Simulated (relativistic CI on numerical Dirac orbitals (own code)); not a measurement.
## Cn⁹⁺: q coefficients and field-shift factors

These numbers are calculated, not measured: Dirac-Coulomb-Breit CI, orbitals from a KLI potential per configuration, derivatives by finite differences, unscaled Slater integrals, QED left out (own radial code, finite nucleus).

Configurations in the expansion (outside the closed core [Xe] 4f14 5d10 5f14 6s2): 6p6 6d3, 6p6 6d2 7s, 6p6 6d 7s2, 6p6 6d2 6f, 6p6 6d2 7p, 6p6 6d 7s 7p, 6p5 6d4, 6p6 6d 6f2. Levels of other configurations are missing.

With x = (α/α₀)² − 1 an excitation energy changes as ω = ω₀ + qx; K = 2q/ω₀ is the relative enhancement. Terms are leading LS components, so labels can repeat. The field-shift factor is F = δν/δ⟨r²⟩ for the transition from the lowest level.

Lowest level 6p6 6d3 4F_3/2.

```
            Level  ω₀ (cm⁻¹)  q (cm⁻¹)      K  F (GHz/fm²)
   6p6 6d3 4F_5/2    28549.7     29920    2.1         34.5
   6p6 6d3 4P_3/2    35294.1     25220   1.43           55
   6p6 6d3 4F_7/2    38956.7     31400   1.61         43.3
   6p6 6d3 4P_1/2    40114.3     24410   1.22         68.9
   6p6 6d3 2G_9/2    41169.7     29380   1.43         39.3
   6p6 6d3 4P_5/2    61327.9     34920   1.14         61.1
   6p6 6d3 4F_7/2    67869.8     56220   1.66         85.5
   6p6 6d3 4F_9/2    72347.5     59490   1.64         81.2
   6p6 6d3 4P_3/2    75975.7     53980   1.42          112
   6p6 6d3 2P_1/2    77133.0     48320   1.25          159
  6p6 6d3 2H_11/2    83805.9     58920   1.41         82.4
   6p6 6d3 2D_5/2    84193.9     50860   1.21         97.3
   6p6 6d3 2D_5/2    88218.3     49070   1.11          161
   6p6 6d3 2F_7/2    91849.7     51790   1.13          125
   6p6 6d3 2D_3/2   105131.0     57620    1.1          184
   6p6 6d3 2G_9/2   110115.0     85370   1.55          148
   6p6 6d3 2D_3/2   125851.1     68140   1.08          182
   6p6 6d3 2D_5/2   134787.0     72940   1.08          206
6p6 6d2 7s 4F_3/2   136513.7   -267700  -3.92         2180
6p6 6d2 7s 4F_5/2   143767.2   -257800  -3.59         2120
6p6 6d2 7s 4P_1/2   162703.6   -265000  -3.26         2190
6p6 6d2 7s 4F_7/2   171965.3   -242300  -2.82         2260
6p6 6d2 7s 4F_5/2   178624.9   -238800  -2.67         2200
```

At this charge energies of transitions that change n are usually good to better than 1 %, and those within a shell (Δn = 0) to a few per cent. Terms inside the open d or f shell come out 10 to 20 % too wide with unscaled integrals. Levels and lines within the n = 5 or 6 shells can be off by up to 10 % or somewhat more, and those that change n by about 2 %, since core polarisation is missing.
